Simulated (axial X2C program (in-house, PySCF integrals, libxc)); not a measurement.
## Which molecule has these constants?

Calculated with an axial X2C code built on PySCF integrals, spin-free (one-electron X2C) or two-component (2c: spin–orbit coupling with atomic mean-field Coulomb and Gaunt terms, which also bring small scalar terms), in Dyall basis sets with cores contracted in-house; open shells are unrestricted.

A two-component PBE0 calculation in a Dyall 3-zeta basis gave Re = 2.668 Å, ωe = 275.7 cm⁻¹, De = 2.89 eV, dipole magnitude 1.52 D, Ω = 0.

Question: Which molecule is it?
A. GaAt
B. AlAt
C. BAt

Answer: B. The others have GaAt 2.694 Å and 184.0 cm⁻¹ (Ω = 0); BAt 2.251 Å and 516.0 cm⁻¹ (Ω = 0).

Each entry is the lowest single determinant of a limited PBE0 search at one distance. De goes to single-determinant-based atoms at the same level (for ions the charge split of lowest energy) and is withheld (n/a) where an atom does not fit its ground term or J level. Main or longest-lived isotopes. Some light 2c atoms are not at their ground J level, so De misses part of their lowering (0.04 eV or less). The functionals have no current term, which raises determinants with orbital currents.

Cost: 3 timed runs behind this (inputs of 2 atoms) needed 4.5 to 9.1 s of wall time each, on one thread of AMD EPYC 7B13 (Zen 3) or Arm Neoverse V2. The hosts were shared, so the times are rough.
